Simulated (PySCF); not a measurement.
ThO₂: how level, basis and relativity move the structure

Each row is its own optimisation.

Each entry is the lowest minimum that a search over a few typed start shapes (and spin states, where more than one is plausible) found, or that minimum re-optimised at the stated level; isomers with ligand–ligand bonds, or fragments after loss of a ligand pair, can lie lower. Open shells are unrestricted; no spin–orbit coupling; PySCF with density fitting.

| level | 2S+1 | point group | mean bond to Th (Å) | gap (eV) | distinct angles (°) | polar-tensor charge of Th | highest ω (cm⁻¹) |
| --- | --- | --- | --- | --- | --- | --- | --- |
| PBE0/RSC97/def2-SVP (scalar-relativistic core potentials) | ? | ? | ? | ? | ? | ? | ? |
| B3LYP/RSC97/def2-TZVP (scalar-relativistic core potentials) | 1 | C2v | 1.902 | 3.69 | 119 | 2.19 | 820 |
| BP86/RSC97/def2-TZVP (scalar-relativistic core potentials) | 1 | C2v | 1.906 | 2.43 | 118 | 1.99 | 805 |
| PBE/RSC97/def2-TZVP (scalar-relativistic core potentials) | 1 | C2v | 1.902 | 2.28 | 118 | 1.99 | 808 |
| PBE0/RSC97/def2-TZVP (scalar-relativistic core potentials) | 1 | C2v | 1.885 | 4.27 | 119 | 2.24 | 843 |

Problem. Fill in the row of PBE0/RSC97/def2-SVP (scalar-relativistic core potentials).

Solution. 2S+1: 1; point group: C2v; mean bond to Th (Å): 1.889; gap (eV): 4.33; distinct angles (°): 118; polar-tensor charge of Th: 2.21; highest ω (cm⁻¹): 845.

Across these levels the mean bond spreads over 0.021 Å and the highest wavenumber over 40 cm⁻¹; all give the same point group.

Levels that gave another bonding pattern or an unsound solution are left out.

Timing: 5 timed runs behind this (inputs of 3 atoms) needed 23 to 50 s of wall time each (median 43 s), on 4 threads of Arm Neoverse V2 (where recorded). Some hosts were shared with other jobs.
